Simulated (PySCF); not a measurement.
**How methods differ on the ionisation energy of Fm⁷⁶⁺**

Fm⁷⁶⁺ [Ar] 3d6 (5D) → Fm⁷⁷⁺ [Ar] 3d5 (6S), as a difference of total energies. Computed with PySCF 2.14 in an uncontracted even-tempered set (16 s from 27 bohr⁻², ratio 2.5; 13 p from 35 bohr⁻², ratio 2.5; 7 d from 35 bohr⁻², ratio 2.5; 4 f from 130 bohr⁻², ratio 2.7; 3 g from 190 bohr⁻², ratio 2.7), with scalar relativity by spin-free X2C-1e. Correlated levels: outer shells: [Ne] frozen; virtual orbitals above 40 to 60 times the deepest correlated orbital energy dropped. The calculations carry no spin-orbit coupling.

```json
{"method": "UHF", "ionisation energy (eV)": "10065.9"}
{"method": "PBE", "ionisation energy (eV)": "10069.3"}
{"method": "r2SCAN", "ionisation energy (eV)": "10069.9"}
{"method": "M06", "ionisation energy (eV)": "10064.5"}
{"method": "B2PLYP", "ionisation energy (eV)": "10068.7"}
{"method": "MP2 (outer shells)", "ionisation energy (eV)": "10067.2"}
{"method": "SCS-MP2 (outer shells)", "ionisation energy (eV)": "10067.5"}
```

Estimate what LDA gives.

10066.5 eV, closest to UHF among the rows shown.

Estimate what PBE0 gives.

10069.0 eV, closest to PBE among the rows shown.

Spin-orbit coupling is strong in these open shells (close to jj coupling). The scalar numbers leave it out and a first-order estimate fails, so it can dominate the gap to the real levels.

Breit and QED terms and the two-electron picture change are absent.

For comparison: 9970 ± 110 eV (theoretical estimate listed by NIST; NIST Atomic Spectra Database, ionization energies).
